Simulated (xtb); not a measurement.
Input for xtb:
```
$ xtb mol.xyz --gfn 2 --opt vtight --json

# file mol.xyz
2

Cl     1.15197856    -0.03160438     0.00602490
I     -1.17176948    -0.03780034     0.01121405
```

Q: What does this run give for the HOMO-LUMO gap, dipole moment, total energy at the end of the optimisation?

A: 
```yaml
HOMO-LUMO gap: 3.05 eV
dipole_moment: 2.71 D
total_energy_at_the_end_of_the_optimisation: -8.366972 Ha
```
